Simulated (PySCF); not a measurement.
All of these have the formula C5H15NSi2. Level of theory: TDDFT CAM-B3LYP/def2-SVPD, vertical, gas phase, core orbitals frozen in the response in PySCF 2.14.0, density-fitted response routines. Geometries: PBE0-D3(BJ)/def2-SVP; one conformer of each isolated species. Triplets are in the Tamm–Dancoff approximation. 'Strongest' means the level of largest summed f among the lowest 10 singlets; it needn't be the same kind of state in each.

Task: Rank by computed lowest triplet energy, lowest first.
A. `C/C=C/C[SiH2][SiH2]NC`
B. `CCC[Si@H]1CC[SiH2]N1`
C. `C[SiH2]/C=C\[SiH2]N(C)C`
D. `C1CCC1N(C)[SiH2][SiH3]`

Result: C (3.85 eV), A (4.12 eV), D (5.53 eV), B (6.01 eV).

```tsv
SMILES	T1 (eV)	strongest (eV)	gap (eV)	HOMO (eV)	f (strongest)	S1 mainly
C[SiH2]/C=C\[SiH2]N(C)C	3.85	6.34	7.80	-7.74	0.24	H→L (93%)
C/C=C/C[SiH2][SiH2]NC	4.12	6.37	8.73	-7.85	0.14	H→L (73%)
CN([SiH2][SiH3])C1CCC1	5.53	7.57	8.73	-7.61	0.04	H→L+2 (45%)
CCC[Si@H]1CC[SiH2]N1	6.01	7.93	9.55	-8.39	0.05	H→L (74%)
```

H and L stand for HOMO and LUMO.

Timing: 4 timed runs behind this (TDDFT CAM-B3LYP/def2-SVPD; inputs of 23 atoms) needed 3.2 to 6.9 min of wall time each, on one thread of various AMD EPYC, Arm Neoverse and Intel Xeon processors. The hosts were shared, so the times are rough.
